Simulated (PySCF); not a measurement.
Compound: ZrCp2Cl2, C10H10Cl2Zr (singlet state).
Structure used (PBE0-D3(BJ)/def2-SVP), in Å, numbered top down from 1:
```xyz
23
C10H10Cl2Zr angstrom
Zr     0.6845   -0.0034    0.0008
C     -1.3354    0.2206    1.4746
C     -0.4191    1.2067    1.9008
C      0.7011    0.5454    2.4725
C      0.4802   -0.8419    2.3851
C     -0.7677   -1.0509    1.7432
H     -2.3076    0.4038    1.0205
H     -0.5450    2.2851    1.8108
H      1.5913    1.0302    2.8682
H      1.1703   -1.6206    2.7025
H     -1.2207   -2.0181    1.5267
C     -1.1845   -0.6342   -1.5326
C     -0.0235   -1.1892   -2.1105
C      0.8182   -0.1243   -2.5179
C      0.1604    1.0906   -2.2199
C     -1.0676    0.7837   -1.5925
H     -2.0288   -1.1931   -1.1311
H      0.2076   -2.2496   -2.1933
H      1.8086   -0.2254   -2.9586
H      0.5559    2.0888   -2.3955
H     -1.8070    1.5063   -1.2496
Cl     2.2659    1.8213   -0.0018
Cl     2.2629   -1.8318   -0.0022
```

The calculation used PBE0-D3(BJ)/def2-SVP geometry optimisation, gas phase, def2 core potentials past Kr in PySCF.

**Question.** Which atoms are bound to Zr1, and at what distances?

**Answer.** 12 atoms: Cl22 2.415 Å, Cl23 2.415 Å, C16 2.496 Å, C6 2.498 Å, C12 2.498 Å, C3 2.508 Å, C2 2.510 Å, C13 2.523 Å, C14 2.525 Å, C15 2.530 Å, C4 2.532 Å, C5 2.536 Å. The nearest atom not counted as bound is H11, at 3.16 Å (others tie with it).

**Question.** List the angles at Zr1, the widest 15.

**Answer.** 
| angle | degrees | distance of the outer atoms (Å) |
| --- | --- | --- |
| C4–Zr1–C14 | 169.7 | 5.04 |
| C5–Zr1–C15 | 162.1 | 5.00 |
| C5–Zr1–C14 | 157.9 | 4.97 |
| C4–Zr1–C13 | 157.0 | 4.95 |
| C3–Zr1–C14 | 143.3 | 4.78 |
| C4–Zr1–C15 | 139.9 | 4.75 |
| C3–Zr1–C13 | 137.5 | 4.69 |
| C6–Zr1–C14 | 134.9 | 4.64 |
| C6–Zr1–Cl22 | 134.3 | 4.53 |
| C16–Zr1–Cl23 | 134.2 | 4.52 |
| C12–Zr1–Cl22 | 132.8 | 4.50 |
| C6–Zr1–C15 | 132.3 | 4.60 |
| C4–Zr1–C12 | 131.2 | 4.58 |
| C3–Zr1–Cl23 | 130.8 | 4.48 |
| C5–Zr1–C16 | 130.4 | 4.57 |

**Question.** Describe the arrangement about Zr1 in numbers.

**Answer.** Angles from 32.3° to 169.7°. Some of the bound atoms are bonded to each other. The Zr–C distances aren't all alike: 2.496 to 2.536 Å.

**Question.** What are the other bond lengths?

**Answer.** C2–C3 and 4 like bonds 1.411 Å; C2–C6 and 4 like bonds 1.420 Å. (A selection.)

**Question.** Give some angles away from the centre.

**Answer.** Zr1–C2–C3 73.6°, C3–C2–C6 108.0°, Zr1–C3–C4 74.5°, Zr1–C5–C6 72.2°.

**Question.** What are the rotational constants (commonest isotopes, rigid rotor)?

**Answer.** A = 693.3, B = 570.2, C = 548.3 MHz: an asymmetric top.

Point group: C1 (no symmetry element, even within 0.4 Å). Charge 0, singlet. Whether it is a minimum is left open (no frequencies).

Run time: the PBE0-D3(BJ)/def2-SVP geometry optimisation behind this (23 atoms in its input) took 16 min of wall time on one thread of Arm Neoverse V2, with a peak memory of 1.7 GiB. The host was shared with other jobs.
